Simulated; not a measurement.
Ti(NMeEt)F3 (C3H8F3NTi). Charge 0, multiplicity 1. Geometry PBE0-D4/def2-SVP, basis def2-TZVP.

```
run  HOMO (eV)  LUMO (eV)
  A      -6.29      -2.91
  B      -7.37      -1.96
  C      -5.96      -2.89
  D      -6.04      -2.99
```

Q: The runs used PBE, PBE0, r2SCAN, revPBE. Estimate which is which.

A: A r2SCAN (0 % exact exchange); B PBE0 (25 % exact exchange); C revPBE (0 % exact exchange); D PBE (0 % exact exchange). Exact exchange lowers occupied and raises empty levels; among semilocal functionals meta-GGAs tend to open the gap a little, and such runs are hard to tell apart. The gap grows from 3.05 eV (PBE) to 5.41 eV (PBE0).

Run times: 4 timed runs behind this (inputs of 16 atoms) took 5.5 to 11 s of wall time each, on 4 threads of Arm Neoverse V2. The hosts were shared, so the times are rough. The program was a development build.
